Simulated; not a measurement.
Start from `C[O][SnH]([Cl])[S]C` and change one atom or group to get `C[O][SnH]([SH])[Cl]`.

PBE0-D4/def2-TZVP geometries, multiplicity 1. Each molecule was computed in one conformer, which needn't be the lowest.

Elements past krypton have def2 core potentials.

```
                               property  `C[O][SnH]([Cl])[S]C`
     LUMO energy (PBE0/def2-TZVPP) / eV                  -1.33
    HOMO–LUMO gap (PBE/def2-TZVPP) / eV                   3.81
      HOMO energy (PBE/def2-TZVPP) / eV                  -6.05
HOMO–LUMO gap (ωB97M-V/def2-TZVPP) / eV                  10.09
    LUMO energy (B3LYP/def2-TZVPP) / eV                  -1.63
  HOMO energy (ωB97M-V/def2-TZVPP) / eV                  -9.50
```

**Question.** Give the same properties after the change, and the shifts. (Estimate.)

**Answer.** The program gave:
| property | `C[O][SnH]([SH])[Cl]` | shift |
| --- | --- | --- |
| LUMO energy (PBE0/def2-TZVPP) / eV | -1.52 | -0.19 |
| HOMO–LUMO gap (PBE/def2-TZVPP) / eV | 4.11 | 0.30 |
| HOMO energy (PBE/def2-TZVPP) / eV | -6.55 | -0.50 |
| HOMO–LUMO gap (ωB97M-V/def2-TZVPP) / eV | 10.62 | 0.53 |
| LUMO energy (B3LYP/def2-TZVPP) / eV | -1.82 | -0.19 |
| HOMO energy (ωB97M-V/def2-TZVPP) / eV | -10.16 | -0.66 |

With PBE0 the HOMO falls by 0.64 eV and the LUMO falls by 0.19 eV, so the gap widens by about 0.45 eV. PBE moves the HOMO by -0.50 eV and ωB97M-V by -0.66 eV.

B3LYP here is the variant with VWN-RPA as its local correlation; programs differ in this.

Positive LUMOs are unbound, so they and the gaps depend on the basis.

Wall times of runs on species here (10 to 13 atoms): PBE0-D4/def2-TZVPP single point (2 runs), 2.8 to 3 s each on 2 to 4 threads, plus one NVIDIA H100 GPU for one of the runs; PBE0-D4/def2-TZVP vibrational analysis, 2.4 min on 4 threads. The processor was AMD EPYC 7R13 (where recorded). Some hosts and some GPUs were shared with other jobs. The program was a development build.
